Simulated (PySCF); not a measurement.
How methods differ on the ionisation energy of Hs⁹⁵⁺

Hs⁹⁵⁺ [Ne] 3s2 3p1 (2P) → Hs⁹⁶⁺ [Ne] 3s2 (1S), as a difference of total energies. Computed with PySCF 2.14 in an uncontracted even-tempered set (16 s from 40 bohr⁻², ratio 2.5; 13 p from 52 bohr⁻², ratio 2.5; 4 d from 190 bohr⁻², ratio 2.7; 4 f from 290 bohr⁻², ratio 2.7), with the spin-free X2C one-electron Hamiltonian (Gaussian nucleus). Correlated levels: outer shells: 1s2 frozen; virtual orbitals above 40 to 60 times the deepest correlated orbital energy dropped. The calculations carry no spin-orbit coupling.

```csv
method,ionisation energy (eV)
UHF,15914.6
MP2 (outer shells),15915.5
SCS-MP2 (outer shells),15915.5
CCSD (outer shells),15915.6
CCSD(T) (outer shells),15915.6
```

A first-order spin-orbit estimate (lowest level to lowest level, LS coupling) adds 1358.6 eV.

Breit and QED terms and the two-electron picture change are absent.

First order in ζ underestimates the shift of j = l − 1/2 levels at high Z.

For comparison: 17700 ± 400 eV (theoretical estimate listed by NIST; NIST Atomic Spectra Database, ionization energies).
